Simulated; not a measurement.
Reactions of C₂H₃NTe (`[TeH]C1=NC1`).

Isolated molecules relaxed with PBE0-D4/def2-TZVP; ΔE leaves out vibrations. CCSD(T)/CBS is the MP2 limit (def2-TZVPP, def2-QZVPP) plus CCSD(T) − MP2 in def2-TZVPP, frozen cores. This one scheme is used for every species. Elements past krypton have def2 core potentials. For Se, Te outer-core shells are correlated without core-valence functions, which leaves a few kJ/mol of doubt a bond. Scalar relativity is left out up to krypton. Each species was taken in one conformer, which may not be the lowest.

```
                                               reaction  CCSD/CBS(def2) (eV)  CCSD(T)/CBS(def2) (eV)
  `[TeH]C1=NC1` + `FC1C=N1` → `FC1N=C1[TeH]` + `C1=NC1`                -0.01                   -0.01
`[TeH]C1=NC1` + `CNC[SeH]` → `CNC[TeH]` + `[SeH]C1=NC1`                 0.01                    0.00
                 `[TeH]C1=NC1` + H₂O → `OC1=NC1` + H₂Te                 0.31                    0.35
              `[TeH]C1=NC1` + PH₃ → `P[TeH]` + `C1=NC1`                -0.46                   -0.44
`[TeH]C1=NC1` + `CC[SiH3]` → `CC[SiH2][TeH]` + `C1=NC1`                -0.83                   -0.81
```

Largest T1 diagnostic: 0.013, for `OC1=NC1`.

Wall times of runs on species here (3 to 12 atoms): PBE0-D4/def2-TZVPP single point (14 runs), 0.2 to 3.3 s each; PBE0-D4/def2-TZVP vibrational analysis (12 runs), 0.8 s to 2.3 min each. They ran on 2 to 4 threads of various Arm Neoverse and Intel Xeon processors (where recorded). Some hosts were shared, so the times are rough. The program was a development build.
